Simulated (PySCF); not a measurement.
Isomers of C6H10F2O, from PBE0-D3(BJ)/def2-SVP geometry optimisation, gas phase in PySCF. One conformer each, no zero-point energy, no frequencies.

Problem. Which isomer lies lower at this level?
A. `[F:1][C@@H:2]1[CH2:3][CH2:4][O:5][CH2:6][C@@H:7]([F:8])[CH2:9]1` with F1–C2–C3–C4 -172°, C2–C3–C4–O5 70°, C3–C4–O5–C6 -96°, C4–O5–C6–C7 52°: A = 2217, B = 1455, C = 1095 MHz, dipole 1.43 D
B. `[F:1][C@@H:2]1[CH2:3][CH2:4][CH2:5][O:6][CH2:7][C@H:8]1[F:9]` with F1–C2–C3–C4 155°, C2–C3–C4–C5 67°, C3–C4–C5–O6 -55°, C4–C5–O6–C7 80°: A = 2200, B = 1510, C = 990.6 MHz, dipole 3.31 D

Solution. A. That is `F[C@@H]1CCOC[C@@H](F)C1`, 2.8 kcal/mol below the other.

| SMILES | mapped SMILES | E (Eh) | relative (kcal/mol) | relative (kJ/mol) | dipole (D) |
| --- | --- | --- | --- | --- | --- |
| F[C@@H]1CCOC[C@@H](F)C1 | [F:1][C@@H:2]1[CH2:3][CH2:4][O:5][CH2:6][C@@H:7]([F:8])[CH2:9]1 | -508.64466 | 0.0 | 0.0 | 1.43 |
| F[C@@H]1CCCOC[C@H]1F | [F:1][C@@H:2]1[CH2:3][CH2:4][CH2:5][O:6][CH2:7][C@H:8]1[F:9] | -508.64027 | 2.8 | 11.5 | 3.31 |

Timing: of two timed runs behind this (PBE0-D3(BJ)/def2-SVP geometry optimisation; inputs of 19 atoms), the shorter needed 3.7 min of wall time and the longer 4.3 min, on one thread (processor not recorded).
